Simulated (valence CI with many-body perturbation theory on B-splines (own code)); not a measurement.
Forbidden lines of Th⁸³⁺

Calculated by relativistic CI+MBPT: five valence electrons over a frozen Dirac-Fock core [He], radial functions for each j: 9 s, 9 p, 8 d, 6 f, 3 g, 1 h, with the one-electron correlation potential Σ1 (screened to all orders), the two-electron term Σ2, the three-electron term Σ3, Breit, model QED; selected single and double excitations, second order for the rest (own B-spline code, finite nucleus).

The last digits are not significant, and no measured levels were compared; by estimate large intervals hold to a few tenths of a per cent, small ones and those within an open d or f shell to about a per cent. Among the levels kept, up to 1300 cm⁻¹ of a level comes from second order outside the variational space, and about a tenth of that is noise between levels of different J, which matters for small intervals.

Lines 1 to 50 of 67 in falling wavelength, among levels below 18559 eV, chosen from the decays that carry over 1 % of a level's rate. Wavelengths and rates use the calculated energies. Electric multipoles are in the length gauge, E1 and E2 with the static RPA response of the core. S is in atomic units (e²a₀⁴ for E2 and M2, e²a₀⁶ for E3), for M1 in squared Bohr magnetons. Weak lines are less certain than strong ones. Lines between different terms over intervals too small for the method are left out, as are lines whose strength nearly cancels. The highest levels of a list are the least certain.

Levels are named by their leading jj configuration (3d3/2^4 stands for four electrons in 3d with j = 3/2), which in mixed levels can hold well under half, so a name can repeat and another be missing. Letters in brackets count levels of one name in rising energy.

| λ vac (nm) | Upper | Lower | Type | A (s⁻¹) | S (a.u.) |
| --- | --- | --- | --- | --- | --- |
| 0.3505 | (2s^2 2p1/2 2p3/2^2) J=3/2 | (2s^2 2p1/2^2 2p3/2) J=3/2 | M1 | 3.87e+11 | 2.47e+00 |
| 0.3493 | (2s^2 2p3/2^3) J=3/2 | (2s^2 2p1/2 2p3/2^2) J=1/2 | M1 | 9.68e+10 | 6.12e-01 |
| 0.3491 | (2s^2 2p1/2 2p3/2 3p3/2) J=5/2 [a] | (2s^2 2p1/2^2 3p3/2) J=3/2 | M1 | 2.48e+11 | 2.35e+00 |
| 0.3486 | (2s^2 2p1/2 2p3/2 3p3/2) J=1/2 [a] | (2s^2 2p1/2^2 3p3/2) J=3/2 | M1 | 1.92e+11 | 6.03e-01 |
| 0.3484 | (2s^2 2p1/2 2p3/2^2) J=5/2 | (2s^2 2p1/2^2 2p3/2) J=3/2 | M1 | 6.39e+10 | 6.01e-01 |
| 0.3484 | (2s^2 2p1/2 2p3/2^2) J=5/2 | (2s^2 2p1/2^2 2p3/2) J=3/2 | E2 | 5.70e+09 | 1.57e-05 |
| 0.3480 | (2s^2 2p1/2 2p3/2 3p1/2) J=1/2 | (2s^2 2p1/2^2 3p1/2) J=1/2 | M1 | 2.63e+11 | 8.22e-01 |
| 0.3475 | (2s^2 2p1/2 2p3/2 3p1/2) J=3/2 [a] | (2s^2 2p1/2^2 3p1/2) J=1/2 | M1 | 1.90e+11 | 1.18e+00 |
| 0.3420 | (2s^2 2p3/2^3) J=3/2 | (2s^2 2p1/2 2p3/2^2) J=5/2 | M1 | 1.03e+11 | 6.10e-01 |
| 0.3412 | (2s^2 2p1/2 2p3/2^2) J=1/2 | (2s^2 2p1/2^2 2p3/2) J=3/2 | M1 | 2.04e+11 | 6.00e-01 |
| 0.3412 | (2s^2 2p1/2 2p3/2^2) J=1/2 | (2s^2 2p1/2^2 2p3/2) J=3/2 | E2 | 4.52e+09 | 3.74e-06 |
| 0.3400 | (2s^2 2p3/2^3) J=3/2 | (2s^2 2p1/2 2p3/2^2) J=3/2 | M1 | 4.07e+11 | 2.38e+00 |
| 0.09522 | (2s^2 2p1/2 2p3/2 3p1/2) J=1/2 | (2s^2 2p1/2 2p3/2^2) J=1/2 | M1 | 1.50e+11 | 9.62e-03 |
| 0.09518 | (2s^2 2p1/2 2p3/2 3p1/2) J=3/2 [a] | (2s^2 2p1/2 2p3/2^2) J=1/2 | E2 | 8.34e+11 | 2.33e-06 |
| 0.09518 | (2s^2 2p1/2 2p3/2 3p1/2) J=3/2 [a] | (2s^2 2p1/2 2p3/2^2) J=1/2 | M1 | 7.88e+10 | 1.01e-02 |
| 0.09510 | (2s^2 2p1/2 2p3/2 3p1/2) J=5/2 | (2s^2 2p1/2 2p3/2^2) J=1/2 | E2 | 1.74e+12 | 7.25e-06 |
| 0.09470 | (2s^2 2p1/2^2 3p1/2) J=1/2 | (2s^2 2p1/2^2 2p3/2) J=3/2 | E2 | 8.94e+12 | 1.22e-05 |
| 0.09470 | (2s^2 2p1/2^2 3p1/2) J=1/2 | (2s^2 2p1/2^2 2p3/2) J=3/2 | M1 | 4.55e+11 | 2.87e-02 |
| 0.09468 | (2s^2 2p1/2 2p3/2 3p1/2) J=1/2 | (2s^2 2p1/2 2p3/2^2) J=5/2 | E2 | 1.82e+12 | 2.47e-06 |
| 0.09464 | (2s^2 2p1/2 2p3/2 3p1/2) J=3/2 [a] | (2s^2 2p1/2 2p3/2^2) J=5/2 | M1 | 2.82e+11 | 3.54e-02 |
| 0.09464 | (2s^2 2p1/2 2p3/2 3p1/2) J=3/2 [a] | (2s^2 2p1/2 2p3/2^2) J=5/2 | E2 | 1.13e+11 | 3.06e-07 |
| 0.09463 | (2s^2 2p1/2 2p3/2 3p1/2) J=3/2 [b] | (2s^2 2p1/2 2p3/2^2) J=1/2 | E2 | 9.00e+11 | 2.44e-06 |
| 0.09455 | (2s^2 2p1/2 2p3/2 3p1/2) J=5/2 | (2s^2 2p1/2 2p3/2^2) J=5/2 | E2 | 5.05e+12 | 2.04e-05 |
| 0.09455 | (2s^2 2p1/2 2p3/2 3p1/2) J=5/2 | (2s^2 2p1/2 2p3/2^2) J=5/2 | M1 | 2.17e+11 | 4.07e-02 |
| 0.09452 | (2s^2 2p1/2 2p3/2 3p1/2) J=1/2 | (2s^2 2p1/2 2p3/2^2) J=3/2 | E2 | 2.74e+12 | 3.69e-06 |
| 0.09452 | (2s^2 2p1/2 2p3/2 3p1/2) J=1/2 | (2s^2 2p1/2 2p3/2^2) J=3/2 | M1 | 3.87e+11 | 2.43e-02 |
| 0.09448 | (2s^2 2p1/2 2p3/2 3p1/2) J=3/2 [a] | (2s^2 2p1/2 2p3/2^2) J=3/2 | E2 | 5.29e+12 | 1.42e-05 |
| 0.09440 | (2s^2 2p1/2 2p3/2 3p1/2) J=5/2 | (2s^2 2p1/2 2p3/2^2) J=3/2 | E2 | 1.26e+12 | 5.07e-06 |
| 0.09409 | (2s^2 2p1/2 2p3/2 3p1/2) J=3/2 [b] | (2s^2 2p1/2 2p3/2^2) J=5/2 | E2 | 4.95e+12 | 1.30e-05 |
| 0.09394 | (2s^2 2p1/2 2p3/2 3p1/2) J=3/2 [b] | (2s^2 2p1/2 2p3/2^2) J=3/2 | E2 | 4.97e+11 | 1.30e-06 |
| 0.09394 | (2s^2 2p1/2 2p3/2 3p1/2) J=3/2 [b] | (2s^2 2p1/2 2p3/2^2) J=3/2 | M1 | 2.10e+11 | 2.58e-02 |
| 0.08784 | (2s^2 2p1/2 2p3/2 3p3/2) J=3/2 [b] | (2s^2 2p1/2 2p3/2^2) J=1/2 | E2 | 1.76e+12 | 3.29e-06 |
| 0.08779 | (2s^2 2p1/2 2p3/2 3p3/2) J=5/2 [b] | (2s^2 2p1/2 2p3/2^2) J=1/2 | E2 | 1.85e+12 | 5.15e-06 |
| 0.08774 | (2s 2p1/2^2 2p3/2 3p3/2) J=1/2 [b] | (2s 2p1/2^2 2p3/2^2) J=3/2 | E2 | 5.65e+12 | 5.25e-06 |
| 0.08766 | (2s^2 2p1/2 2p3/2 3p3/2) J=5/2 [a] | (2s^2 2p1/2 2p3/2^2) J=5/2 | E2 | 7.30e+11 | 2.03e-06 |
| 0.08763 | (2s^2 2p1/2 2p3/2 3p3/2) J=1/2 [a] | (2s^2 2p1/2 2p3/2^2) J=5/2 | E2 | 9.07e+11 | 8.37e-07 |
| 0.08761 | (2s^2 2p1/2^2 3p3/2) J=3/2 | (2s^2 2p1/2^2 2p3/2) J=3/2 | E2 | 4.63e+12 | 8.53e-06 |
| 0.08759 | (2s^2 2p1/2 2p3/2 3p3/2) J=3/2 [a] | (2s^2 2p1/2 2p3/2^2) J=5/2 | E2 | 2.42e+12 | 4.45e-06 |
| 0.08757 | (2s^2 2p1/2 2p3/2 3p3/2) J=7/2 | (2s^2 2p1/2 2p3/2^2) J=5/2 | E2 | 3.31e+12 | 1.22e-05 |
| 0.08752 | (2s^2 2p1/2 2p3/2 3p3/2) J=5/2 [a] | (2s^2 2p1/2 2p3/2^2) J=3/2 | E2 | 2.91e+12 | 8.02e-06 |
| 0.08749 | (2s^2 2p1/2 2p3/2 3p3/2) J=1/2 [a] | (2s^2 2p1/2 2p3/2^2) J=3/2 | E2 | 2.87e+12 | 2.63e-06 |
| 0.08746 | (2s^2 2p1/2 2p3/2 3p3/2) J=3/2 [a] | (2s^2 2p1/2 2p3/2^2) J=3/2 | E2 | 1.07e+12 | 1.96e-06 |
| 0.08743 | (2s^2 2p1/2 2p3/2 3p3/2) J=7/2 | (2s^2 2p1/2 2p3/2^2) J=3/2 | E2 | 3.73e+11 | 1.36e-06 |
| 0.08738 | (2s^2 2p1/2 2p3/2 3p3/2) J=3/2 [b] | (2s^2 2p1/2 2p3/2^2) J=5/2 | E2 | 1.58e+11 | 2.87e-07 |
| 0.08713 | (2s^2 2p1/2 2p3/2 3p3/2) J=1/2 [b] | (2s^2 2p1/2 2p3/2^2) J=5/2 | E2 | 6.22e+12 | 5.57e-06 |
| 0.08700 | (2s^2 2p1/2 2p3/2 3p3/2) J=1/2 [b] | (2s^2 2p1/2 2p3/2^2) J=3/2 | E2 | 3.12e+12 | 2.77e-06 |
| 0.08687 | (2s 2p1/2^2 2p3/2 3p3/2) J=1/2 [b] | (2s 2p1/2^2 2p3/2^2) J=5/2 | E2 | 1.66e+12 | 1.47e-06 |
| 0.08560 | (2s 2p1/2^2 2p3/2 3d5/2) J=9/2 | (2s 2p1/2^2 2p3/2^2) J=5/2 | M2 | 3.76e+11 | 1.54e-06 |
| 0.08560 | (2s 2p1/2^2 2p3/2 3d5/2) J=9/2 | (2s 2p1/2^2 2p3/2^2) J=5/2 | E3 | 2.44e+10 | 2.61e-07 |
| 0.08529 | (2s^2 2p1/2 2p3/2 3d5/2) J=9/2 | (2s^2 2p1/2 2p3/2^2) J=5/2 | M2 | 3.76e+11 | 1.52e-06 |

The run behind this took 2.7 min of wall time on one thread of Arm Neoverse V1. The host was shared with other jobs.
